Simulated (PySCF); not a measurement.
Isomers of C2H13FSi5, mass 195.985 u with the commonest isotopes. Method used: PBE0/pcSseg-1 in PySCF (dipole) on a GFN2-xTB geometry, gas phase. One conformer each, none proved a minimum here; rigid rotors.

Question: Order these by rotational constant B, smallest first.
A. `[CH3:1][CH2:2][Si@@H:3]1[SiH2:4][SiH2:5][SiH2:6][Si@H:7]1[F:8]` with C1–C2–Si3–Si4 -63°, C2–Si3–Si4–Si5 -108°, Si3–Si4–Si5–Si6 5°, Si4–Si5–Si6–Si7 -16°, Si5–Si6–Si7–F8 -87°
B. `[CH2:1]=[C:2]([F:3])[SiH2:4][Si:5]([SiH3:6])([SiH3:7])[SiH3:8]` with C1–C2–Si4–Si5 -119°
C. `[CH3:1][Si@@H:2]1[SiH2:3][SiH2:4][SiH2:5][Si@H:6]1[CH2:7][F:8]` with Si5–Si6–C7–F8 57°, C1–Si2–Si3–Si4 -97°, Si2–Si3–Si4–Si5 -2°, Si3–Si4–Si5–Si6 -16°, Si4–Si5–Si6–C7 -79°
D. `[CH3:1][CH2:2][Si:3]1([F:4])[SiH2:5][SiH2:6][SiH2:7][SiH2:8]1` with C1–C2–Si3–F4 177°, C2–Si3–Si5–Si6 -140°, Si3–Si5–Si6–Si7 10°, Si5–Si6–Si7–Si8 -9°, Si6–Si7–Si8–Si3 3°
E. `[F:1][CH2:2][C@H:3]([SiH3:4])[SiH:5]1[SiH2:6][SiH2:7][SiH2:8]1` with F1–C2–C3–Si4 72°, C2–C3–Si5–Si6 63°, C3–Si5–Si6–Si7 -110°, Si5–Si6–Si7–Si8 -6°, Si6–Si7–Si8–Si5 6°, C3–Si5–Si8–Si7 111°

Answer: B (516.9 MHz), E (557.8 MHz), D (615.5 MHz), A (649.4 MHz), C (784.5 MHz).

Question: Order these by out-of-plane moment Σ m c² = (Ia + Ib − Ic)/2, smallest first.
A. `[CH3:1][CH2:2][Si@@H:3]1[SiH2:4][SiH2:5][SiH2:6][Si@H:7]1[F:8]` with C1–C2–Si3–Si4 -63°, C2–Si3–Si4–Si5 -108°, Si3–Si4–Si5–Si6 5°, Si4–Si5–Si6–Si7 -16°, Si5–Si6–Si7–F8 -87°
B. `[CH3:1][CH2:2][Si:3]1([F:4])[SiH2:5][SiH2:6][SiH2:7][SiH2:8]1` with C1–C2–Si3–F4 177°, C2–Si3–Si5–Si6 -140°, Si3–Si5–Si6–Si7 10°, Si5–Si6–Si7–Si8 -9°, Si6–Si7–Si8–Si3 3°
C. `[CH2:1]=[C:2]([F:3])[SiH2:4][Si:5]([SiH3:6])([SiH3:7])[SiH3:8]` with C1–C2–Si4–Si5 -119°
D. `[CH3:1][CH2:2][Si@@H:3]1[SiH2:4][SiH2:5][SiH2:6][Si@@H:7]1[F:8]` with C1–C2–Si3–Si4 175°, C2–Si3–Si4–Si5 -127°, Si3–Si4–Si5–Si6 -5°, Si4–Si5–Si6–Si7 14°, Si5–Si6–Si7–F8 95°
E. `[F:1][CH2:2][C@H:3]([SiH3:4])[SiH:5]1[SiH2:6][SiH2:7][SiH2:8]1` with F1–C2–C3–Si4 72°, C2–C3–Si5–Si6 63°, C3–Si5–Si6–Si7 -110°, Si5–Si6–Si7–Si8 -6°, Si6–Si7–Si8–Si5 6°, C3–Si5–Si8–Si7 111°
F. `[CH3:1][Si@@H:2]1[SiH2:3][SiH2:4][SiH2:5][Si@H:6]1[CH2:7][F:8]` with Si5–Si6–C7–F8 57°, C1–Si2–Si3–Si4 -97°, Si2–Si3–Si4–Si5 -2°, Si3–Si4–Si5–Si6 -16°, Si4–Si5–Si6–C7 -79°
G. `[CH2:1]=[CH:2][SiH2:3][Si:4]([SiH3:5])([SiH3:6])[SiH2:7][F:8]` with C1–C2–Si3–Si4 89°, C2–Si3–Si4–Si5 60°, Si3–Si4–Si7–F8 -59°

Answer: D (62.20 u·Å²), A (118.47 u·Å²), B (163.70 u·Å²), E (164.49 u·Å²), F (217.89 u·Å²), C (248.73 u·Å²), G (253.79 u·Å²).

Question: Order these by dipole moment, smallest first.
A. `[CH3:1][CH2:2][Si@@H:3]1[SiH2:4][SiH2:5][SiH2:6][Si@H:7]1[F:8]` with C1–C2–Si3–Si4 -63°, C2–Si3–Si4–Si5 -108°, Si3–Si4–Si5–Si6 5°, Si4–Si5–Si6–Si7 -16°, Si5–Si6–Si7–F8 -87°
B. `[CH2:1]=[C:2]([F:3])[SiH2:4][Si:5]([SiH3:6])([SiH3:7])[SiH3:8]` with C1–C2–Si4–Si5 -119°
C. `[F:1][CH2:2][C@H:3]([SiH3:4])[SiH:5]1[SiH2:6][SiH2:7][SiH2:8]1` with F1–C2–C3–Si4 72°, C2–C3–Si5–Si6 63°, C3–Si5–Si6–Si7 -110°, Si5–Si6–Si7–Si8 -6°, Si6–Si7–Si8–Si5 6°, C3–Si5–Si8–Si7 111°
D. `[CH2:1]=[CH:2][SiH2:3][Si:4]([SiH3:5])([SiH3:6])[SiH2:7][F:8]` with C1–C2–Si3–Si4 89°, C2–Si3–Si4–Si5 60°, Si3–Si4–Si7–F8 -59°
E. `[CH3:1][CH2:2][Si:3]1([F:4])[SiH2:5][SiH2:6][SiH2:7][SiH2:8]1` with C1–C2–Si3–F4 177°, C2–Si3–Si5–Si6 -140°, Si3–Si5–Si6–Si7 10°, Si5–Si6–Si7–Si8 -9°, Si6–Si7–Si8–Si3 3°

Answer: B (1.23 D), E (1.64 D), C (1.89 D), D (2.03 D), A (2.18 D).

```tsv
SMILES	point group	Ia (u·Å²)	Ib (u·Å²)	Ic (u·Å²)	κ	μa (D)	μb (D)	μc (D)
CC[Si@@H]1[SiH2][SiH2][SiH2][Si@H]1F	C1	527.93	778.17	1069.15	-0.27	1.37	0.48	1.62
FC[C@H]([SiH3])[SiH]1[SiH2][SiH2][SiH2]1	C1	383.68	906.00	960.70	-0.92	1.13	1.47	0.37
C=C(F)[SiH2][Si]([SiH3])([SiH3])[SiH3]	C1	538.09	977.78	1018.41	-0.91	0.12	1.22	0.16
C=C[SiH2][Si]([SiH3])([SiH3])[SiH2]F	C1	575.15	966.07	1033.64	-0.82	1.54	1.26	0.41
CC[Si@@H]1[SiH2][SiH2][SiH2][Si@@H]1F	C1	468.51	781.02	1125.14	-0.37	0.33	0.86	0.89
C[Si@@H]1[SiH2][SiH2][SiH2][Si@H]1CF	C1	611.98	644.19	820.39	0.61	0.46	1.45	1.05
CC[Si]1(F)[SiH2][SiH2][SiH2][SiH2]1	C1	492.17	821.11	985.90	-0.60	0.33	0.05	1.60
```

Cost: 7 timed runs behind this (PBE0/pcSseg-1 NMR shielding; inputs of 21 atoms) took 54 s to 2.5 min of wall time each (median 78 s), on one thread of various Arm Neoverse and Intel Xeon processors. The hosts were shared with other jobs.
